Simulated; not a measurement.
`CN([SiH3])[SiH2]F` → `C[N][SiH2]F`• + `[SiH3]`•  (homolysis of the N–Si bond)

Program: an electronic-structure code. Geometries: PBE0-D4/def2-TZVP. ΔE: electronic, gas phase. CCSD(T)/CBS is the MP2 limit (def2-TZVPP, def2-QZVPP) plus CCSD(T) − MP2 in def2-TZVPP, frozen cores. This one scheme is used for every species. Functionals use def2-TZVPP. B3LYP here is the variant with VWN-RPA as its local correlation; programs differ in this. HSE06 is defined as in plane-wave codes. Open shells (•) are unrestricted, without spin–orbit coupling. One conformer a species, not always the lowest.

| level | ΔE (eV) | difference from CCSD(T)/CBS |
| --- | --- | --- |
| LDA (SPW92) | 5.03 | 0.23 |
| PBE-D4 | 4.41 | -0.39 |
| revPBE-D4 | 4.31 | -0.49 |
| r2SCAN-D4 | 4.32 | -0.48 |
| B97M-V | 4.47 | -0.33 |
| PBE0-D4 | 4.48 | -0.32 |
| B3LYP-D4 | 4.46 | -0.34 |
| r2SCANh-D4 | 4.33 | -0.47 |
| r2SCAN0-D4 | 4.36 | -0.44 |
| HSE06-D4 | 4.48 | -0.32 |
| CAM-B3LYP-D4 | 4.56 | -0.24 |
| ωB97X-V | 4.68 | -0.12 |
| ωB97M-V | 4.73 | -0.07 |
| B2PLYP | 4.52 | -0.28 |
| PBE-QIDH | 4.68 | -0.12 |
| PBE | 4.29 | -0.51 |
| revPBE | 4.01 | -0.79 |
| BLYP | 4.08 | -0.72 |
| r2SCAN | 4.28 | -0.52 |
| PBE0 | 4.37 | -0.43 |
| B3LYP | 4.26 | -0.54 |
| r2SCANh | 4.30 | -0.50 |
| r2SCAN0 | 4.32 | -0.48 |
| HSE06 | 4.38 | -0.42 |
| BHLYP | 4.32 | -0.48 |
| CAM-B3LYP | 4.44 | -0.36 |
| RPA@PBE/def2-TZVPP | 4.50 | -0.30 |
| HF/def2-SVP | 3.50 | -1.30 |
| MP2/def2-SVP | 4.81 | 0.01 |
| CCSD/def2-SVP | 4.46 | -0.34 |
| CCSD(T)/def2-SVP | 4.53 | -0.27 |
| HF/def2-TZVPP | 3.44 | -1.36 |
| MP2/def2-TZVPP | 4.99 | 0.19 |
| SCS-MP2/def2-TZVPP | 4.89 | 0.09 |
| CCSD/def2-TZVPP | 4.56 | -0.24 |
| CCSD(T)/def2-TZVPP | 4.66 | -0.14 |
| MP2/def2-QZVPP | 5.07 | 0.27 |
| SCS-MP2/def2-QZVPP | 4.98 | 0.18 |
| HF/CBS(def2) | 3.45 | -1.35 |
| MP2/CBS(def2) | 5.13 | 0.33 |
| CCSD(T)/CBS | 4.80 | 0 |

Largest T1 diagnostic among the species: 0.015.

Leaving LDA and LC-ωPBE aside and taking each functional with its dispersion term where it has one, the values spread over 0.42 eV, from revPBE-D4 to ωB97M-V. LDA lies +0.75 eV from PBE without D4, its usual overbinding. From r2SCAN to r2SCAN0 (25 % exact exchange), in def2-TZVPP and without D4, ΔE moves by +0.04 eV.

CCSD(T)/CBS has its own doubt, a few kJ/mol and more with outer-core shells, so smaller differences from it don't rank the levels.

Wall times of runs on species here (4 to 13 atoms): revPBE-D4/def2-TZVPP single point (3 runs), 0.56 to 3 s each on 2 to 4 threads; PBE0-D4/def2-TZVPP single point (3 runs), 0.6 to 4 s each on 2 to 4 threads; r2SCAN-D4/def2-TZVPP single point (3 runs), 1.6 to 6.5 s each on 2 to 4 threads; wB97X-V/def2-TZVPP single point (3 runs), 2.7 to 19 s each on 2 to 4 threads; MP2/def2-QZVPP single point (2 runs), 19 to 32 s each on 4 threads; CCSD(T)/def2-TZVPP single point (3 runs), 2.5 s to 4.5 min each on 2 to 4 threads. They ran on AMD EPYC 7R13 or Arm Neoverse V2. The hosts were shared, so the times are rough. The program was a development build.
